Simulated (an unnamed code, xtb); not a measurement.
**Relative energy of two conformers of C2H6BrGaO**

Structure X is `[CH3][Ga]([Br])[CH2]O`, a singlet and structure Y is `[CH3][Ga]([Br])[CH2]O`, a singlet. Both are isolated molecules in the gas phase, relaxed with B3LYP/def2-SVP.

X (Å):

```yaml
atoms:
  - { symbol: C, position_ang: [-0.3073, 0.6712, 2.5574] }
  - { symbol: C, position_ang: [-1.5735, 0.2755, -0.7791] }
  - { symbol: Br, position_ang: [-3.4687, 2.2741, 1.5706] }
  - { symbol: Ga, position_ang: [-1.5972, 0.9442, 1.0948] }
  - { symbol: O, position_ang: [-0.3851, -0.4781, -0.9512] }
  - { symbol: H, position_ang: [-0.7838, 0.8137, 3.5375] }
  - { symbol: H, position_ang: [0.5069, 1.4077, 2.4544] }
  - { symbol: H, position_ang: [0.1356, -0.3344, 2.4959] }
  - { symbol: H, position_ang: [-1.6386, 1.1474, -1.4618] }
  - { symbol: H, position_ang: [-2.4947, -0.3204, -0.9451] }
  - { symbol: H, position_ang: [-0.3574, -0.8201, -1.8549] }
```

Y (Å):

```xyz
11

C    -0.5557    0.4136    2.7929
C    -1.5424   -0.1848   -0.7298
Br   -1.1588    3.1277    0.4014
Ga   -1.0503    0.8302    0.9288
O    -1.1922    0.4989   -1.9117
H    -1.2125    0.9692    3.4803
H     0.4791    0.7456    2.9754
H    -0.6287   -0.6627    3.0082
H    -2.6261   -0.4293   -0.6788
H    -1.0125   -1.1524   -0.7283
H    -1.4636    1.4246   -1.8201
```

Task: Which of the two would you expect CCSD(T)/def2-SVP + ΔMP2/def2-TZVPP electronic energies to favour?

Result: Too close to call at this level: CCSD(T)/def2-SVP + ΔMP2/def2-TZVPP gives E(Y) − E(X) = +1.06 kJ/mol.

How the difference moves with the method:

```json
{"level": "B3LYP/def2-SVP", "geometry": "B3LYP/def2-SVP", "E(Y) − E(X) (kJ/mol)": "−1.38", "departure from the last row (kJ/mol)": "−2.44", "job, with rough time for the two": "optimisation, 2.3 min"}
{"level": "HF/def2-SVP", "geometry": "B3LYP/def2-SVP", "E(Y) − E(X) (kJ/mol)": "+8.38", "departure from the last row (kJ/mol)": "+7.32", "job, with rough time for the two": "part of the CCSD(T) run"}
{"level": "MP2/def2-SVP", "geometry": "B3LYP/def2-SVP", "E(Y) − E(X) (kJ/mol)": "+1.89", "departure from the last row (kJ/mol)": "+0.83", "job, with rough time for the two": "part of the CCSD(T) run"}
{"level": "CCSD(T)/def2-SVP", "geometry": "B3LYP/def2-SVP", "E(Y) − E(X) (kJ/mol)": "+2.04", "departure from the last row (kJ/mol)": "+0.97", "job, with rough time for the two": "single point"}
{"level": "CCSD(T)/def2-SVP + ΔMP2/def2-TZVPP", "geometry": "B3LYP/def2-SVP", "E(Y) − E(X) (kJ/mol)": "+1.06", "departure from the last row (kJ/mol)": "", "job, with rough time for the two": "single point, 99 s"}
```

The largest departure from CCSD(T)/def2-SVP + ΔMP2/def2-TZVPP is that of HF/def2-SVP, 7.32 kJ/mol. A small imaginary or near-zero mode remains, so no thermal terms are given. Levels run at GFN2-xTB geometries aren't shown. The last row adds to CCSD(T) the change of the MP2 difference between the two basis sets, here −0.97 kJ/mol.

The correlated steps freeze 21 core orbitals; the filled d shell of Br and Ga is correlated, in a basis made for valence electrons. Codes used: unnamed code, xtb 6.7.1; the last row on 2 threads of Intel(R) Xeon(R) Platinum 8259CL CPU @ 2.50GHz (Skylake/Cascade Lake) on a shared host.

Wall time of the runs with 11 atoms in the input: unnamed code (9 runs), 0.7 s to 2.7 min each. They ran on 2 threads of Intel Xeon Platinum 8259CL (Skylake/Cascade Lake). The machines were shared with other jobs. The unnamed code was a development build.
